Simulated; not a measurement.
Born–Oppenheimer molecular dynamics of CH3AlFO (7 atoms, charge -1, multiplicity 1). It goes on from the last frame of an earlier run, with new velocities.

Computed with an electronic-structure code, UKS r2SCAN/6-31G.

```
ensemble        : NVT, Nosé–Hoover chain
time step       : 0.5 fs
steps asked     : 150
set temperature : 3000 K
thermostat      : time constant 100 fs, chain length 3
seed            : 72036
```

First frame:

```xyz
7
Properties=species:S:1:pos:R:3
C -0.231 0.889 -0.203
Al 0.384 -0.965 0.342
O 1.636 -1.328 1.353
F -0.615 -2.167 -0.415
H -1.048 0.674 -0.958
H -0.710 1.488 0.599
H 0.740 1.433 -0.508
```

Q: How far do the bonds stretch over the last three quarters of this one trajectory? (Pairs bonded in most of those frames.)

A: 
| bond | mean (Å) | spread (Å) | shortest | longest |
| --- | --- | --- | --- | --- |
| C1–Al2 | 2.033 | 0.115 | 1.83 | 2.20 |
| C1–H5 | 1.150 | 0.088 | 0.99 | 1.29 |
| C1–H6 | 1.134 | 0.068 | 1.01 | 1.33 |
| C1–H7 | 1.119 | 0.043 | 1.05 | 1.25 |
| Al2–O3 | 1.695 | 0.039 | 1.63 | 1.77 |
| Al2–F4 | 1.754 | 0.028 | 1.71 | 1.79 |

Mean temperature of the second half: 1862 K. The conserved energy stayed within 0.83 meV per atom of its start (net change 0.078 meV per atom), so the integration is sound. The mean temperature of the second half is 38 % below the set value. A run of 0.075 ps of so small a system gives no equilibrium averages. Limits of this set-up: no polarisation functions, an anion without diffuse functions.

Time of the run: 13 min on 1 thread of Arm Neoverse V1 (shared host), peak memory 0.15 GiB.
